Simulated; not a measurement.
Initial-state core-level shifts of the thorium ion Th+ when its valence configuration changes from [Rn] 6d1 7s2. All-electron calculation, scalar-relativistic Kohn-Sham, r2SCAN, spin-polarised, spherical densities, finite nucleus; open shells are filled with parallel spins first (spin-orbit coupling, left out, can overturn this in heavy ions); meta-GGA in the generalised Kohn-Sham scheme; Fermi nuclear charge, rms radius 5.7848 fm. Program: a radial shooting solver on a logarithmic mesh with Libxc functionals. Shifts are changes of the shell-averaged eigenvalues in eV (positive: less bound); the change of the density at the nucleus, which sets a Mossbauer isomer shift, is in e/bohr^3, on a base of 5.726e+06.

valence               1s       3s       3d       5s  density at nucleus
6d0.5 7s2 7p0.5   -1.484   -1.515   -1.518   -1.489               +17.3
6d2 7s1           +1.747   +1.799   +1.803   +1.760              -179.2
6d1 7s1 7p1       -1.111   -1.115   -1.115   -1.113              -168.1
7s2 7p1           -2.935   -2.997   -3.002   -2.940               +37.6
5f0.5 6d0.5 7s2   +2.231   +2.527   +2.520   +2.454               -53.9
5f2 6d1          +10.125  +11.158  +11.144  +10.980              -482.5
5f0.5 6d1 7s1.5   +3.005   +3.324   +3.319   +3.236              -144.2
6d1 7s1.5 7p0.5   -0.624   -0.625   -0.625   -0.623               -84.5
5f2 7p1           +8.052   +9.105   +9.086   +8.927              -480.6

Timing: 10 timed runs behind this took 0.28 to 0.32 s of wall time each (median 0.3 s), on one thread (processor not recorded).
